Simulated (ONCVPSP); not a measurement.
# How hard is this copper (Cu) ONCV potential?

| Quantity | Value |
| --- | --- |
| Element | Cu |
| Generator | ONCVPSP 4.0.1 |
| Type | optimised norm-conserving Vanderbilt (ONCV) |
| Functional | PBEsol |
| Relativity | fully relativistic |
| Frozen core | [Ne] 3s2 |
| Valence charge | 17 |
| Reference configuration | 3p6 3d10 4s1 |
| Partial waves | 4s: rc 1.90 bohr, ncon 3, nbas 7, qcut 3.4 1/bohr, 2 projectors, debl 2.9 Ha; 3p: rc 0.75 bohr, ncon 4, nbas 7, qcut 10 1/bohr, 3 projectors, debl 1.5 Ha; 3d: rc 0.80 bohr, ncon 4, nbas 7, qcut 11.9 1/bohr, 2 projectors, debl 2.3 Ha |
| Local potential | polynomial inside 0.70 bohr (lpopt 5, dvloc0 0 Ha) |
| Core correction | Teter function fitted to the true core (icmod 2), fcfact 0.6 |

Open shells are filled in proportion to 2j + 1.

In the p channel the program set the typed energies aside and used -2.614, 0.250, 1.750 Ha (j = l + 1/2; the other j can differ).

Problem. For each optimised wave give the share of its norm inside rc, the residual kinetic energy above qcut (Ha) and the cutoffs (Ha) for errors of 10, 1, 0.1 and 0.01 mHa per electron.

Solution.

```
               wave  norm inside rc  residual KE  10 mHa  1 mHa  0.1 mHa     0.01 mHa
                 4s           0.197      4.2e-04     3.0    5.1     12.5         37.4
      s projector 2           0.123      3.8e-02     7.2   14.6     40.8         48.6
           3p j=3/2           0.556      2.1e-03    33.4  112.8    244.3        285.8
p projector 2 j=3/2           0.030      1.4e-04    24.3   33.9     63.4        227.1
p projector 3 j=3/2           0.031      1.9e-04    26.1   35.7     68.5        206.9
           3p j=1/2           0.570      1.8e-03    34.4  106.6    242.7        284.6
p projector 2 j=1/2           0.030      1.2e-04    25.0   34.9     60.9        213.7
p projector 3 j=1/2           0.031      1.6e-04    26.9   36.7     67.2        200.6
           3d j=5/2           0.449      5.1e-02   176.3  262.6    347.2  not reached
d projector 2 j=5/2           0.117      2.6e-02    79.1  152.3    350.4        457.5
           3d j=3/2           0.455      5.2e-02   185.2  263.1    346.8  not reached
d projector 2 j=3/2           0.116      2.7e-02    79.3  152.7    350.7        458.6
```

The occupied waves need 263 Ha and 347 Ha for 1 and 0.1 mHa. Note: ghosts flagged at negative energy: s at -214.1 eV, p3/2 at -1919.0 eV, p1/2 at -2672.4 eV; no localised positive-energy state flagged. A true bound ghost makes a file unfit for plane-wave use. 1 of 4 tests not solved or not reliable.

Timing: the ONCVPSP run behind this took 9.3 s of wall time on one thread (processor not recorded).
